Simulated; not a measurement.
Species: neutral meitnerium. Configuration: [Rn] 5f14 6d7 7p2 (a chosen configuration; the ground configuration is not known).

Calculated with a radial shooting solver on a logarithmic mesh with Libxc functionals: scalar-relativistic Kohn-Sham, exchange-only LDA, spin-polarised, spherical densities, finite nucleus; open shells are filled with parallel spins first (spin-orbit coupling, left out, can overturn this in heavy ions); Fermi nuclear charge, rms radius 6.02 fm (estimated from 0.836 A^(1/3) + 0.57 fm).

Energy parts (eV):
| part | energy |
|---|---|
| total | -1185229.16 |
| kinetic | 1532576.93 |
| electron-nucleus | -3126961.80 |
| Hartree | 425898.23 |
| exchange | -16742.51 |

Orbitals (lengths in bohr, moments of r in powers of bohr; <r^-3> diverges for s and p1/2):
orbital,occ.,eigenvalue (eV),<r^-3>,<r>
1s up,1,-178343.2,-,0.01034
1s down,1,-178343.2,-,0.01034
2s up,1,-35819.34,-,0.04338
2s down,1,-35819.25,-,0.04338
2p up,3,-27450.70,101700,0.04307
2p down,3,-27450.62,101700,0.04307
3s up,1,-9522.304,-,0.1129
3s down,1,-9522.262,-,0.1129
3p up,3,-7280.032,26450,0.1217
3p down,3,-7279.989,26450,0.1217
3d up,5,-5834.312,2419,0.1120
3d down,5,-5834.249,2419,0.1120
4s up,1,-2672.523,-,0.2411
4s down,1,-2672.446,-,0.2411
4p up,3,-1945.958,7579,0.2685
4p down,3,-1945.882,7579,0.2685
4d up,5,-1395.791,651.0,0.2772
4d down,5,-1395.705,651.0,0.2772
4f up,7,-872.7375,152.5,0.2640
4f down,7,-872.6565,152.5,0.2640
5s up,1,-671.6263,-,0.4783
5s down,1,-671.4591,-,0.4783
5p up,3,-431.1384,2124,0.5508
5p down,3,-430.9770,2124,0.5508
5d up,5,-233.6244,158.7,0.6253
5d down,5,-233.4349,158.8,0.6251
6s up,1,-115.4002,-,1.001
6s down,1,-114.5522,-,0.9972
6p up,3,-54.2706,385.6,1.261
5f up,7,-52.8147,25.23,0.7777
6p down,3,-52.7549,393.6,1.253
5f down,7,-52.3984,25.39,0.7743
6d up,5,-9.4887,14.48,1.925
6d down,2,-7.0926,15.24,1.893
7p up,2,-2.9096,26.44,4.077
7p down,0,-0.4134,19.57,5.001

The highest occupied level is 7p up at -2.910 eV. The electron density at the nucleus is 3.059e+07 e/bohr^3 (large components only). The density falls to 0.001 e/bohr^3 at r = 5.17 bohr. The spin density at the nucleus is -101.27 e/bohr^3 (1s -1.91, 2s -4.58, 3s 1.72, 4s 1.80, 5s -0.21, 6s -98.10).

Run time: the calculation behind this took 0.3 s of wall time on one thread (processor not recorded).
